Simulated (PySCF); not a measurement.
These 2 structures share the formula C7H10O2. Method used: PySCF, PBE0-D3(BJ)/def2-SVP geometry optimisation, gas phase. One conformer each; no zero-point energy, no entropy. No frequencies were run at this level. Point groups hold within 0.08 Å.

Question: Rank from lowest to highest electronic energy at this level (kcal/mol).
A. `[CH2:1]=[C:2]1[CH2:3][CH2:4][C@@H:5]([O:6][CH:7]=[O:8])[CH2:9]1` with C4–C5–O6–C7 -130°, C5–O6–C7–O8 0°, C1–C2–C3–C4 166°, C2–C3–C4–C5 33°, C3–C4–C5–O6 -160°, C4–C5–C9–C2 31°
B. `[CH3:1][CH2:2][CH2:3][C:4]#[C:5][C:6](=[O:7])[O:8][CH3:9]` with C1–C2–C3–C4 62°, C5–C6–O8–C9 179° (methyl 2-hexynoate)

Answer: A (0.0), B (32.3).

As drawn, the lower has a C=C bond outside aromatic rings, which the higher lacks; the higher has a C≡C bond, which the lower lacks.

```
              SMILES      E (Eh)  E rel (kcal/mol)  dipole (D)  point group       A, B, C (MHz)
C=C1CC[C@@H](OC=O)C1  -422.42208               0.0        1.86           C1  3977, 907.8, 825.6
       CCCC#CC(=O)OC  -422.37058              32.3        2.03           C1  4622, 604.7, 549.9
```

Timing: of two timed runs behind this (PBE0-D3(BJ)/def2-SVP geometry optimisation; inputs of 19 atoms), the shorter took 2.4 min of wall time and the longer 4.2 min, on one thread (processor not recorded).
